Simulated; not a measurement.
Spin states of ReH, started linear. Each multiplicity (1, 7) was relaxed separately, from its own r2SCANh/def2-TZVP with def2 ECPs geometry; that of the singlet:

```xyz
2

Re     0.0076    -0.0098    -0.8104
H     -0.0076     0.0098     0.8104
```

Charge 0. Energies are electronic, without zero-point terms. Runs at multiplicity 3, 5 are not shown (unconverged, doubtful or too high), so this orders the listed states alone. The multiplicity alone is fixed; the spatial state is the one that the search reached.

Results with CCSD(T)/def2-TZVP with def2 ECPs (restricted for the singlet, unrestricted otherwise):

| state | ΔE (kcal/mol) | <S²> of the reference | point group | bonding | Hessian |
|---|---|---|---|---|---|
| singlet | 53.0 | 0.00 | C∞v | same bonds | minimum |
| septet | 0.0 | 12.01 | C∞v | same bonds | minimum |

- singlet: Distances (Å): Re1–H2 1.620.
- septet: Bonds (Å): Re1–H2 1.801.

Frozen orbitals beyond the core potentials: 0. Spin–orbit coupling is left out, which matters for heavy atoms.
singlet: The log notes that the restricted HF determinant, a minimum among restricted ones, is lowered by spin polarisation, as is common in HF with low-lying triplets, stretched bonds or diradicals.
singlet: A triplet lies lower and the symmetry allows degenerate orbitals, so this restricted singlet may rest on one determinant of a state that needs two.
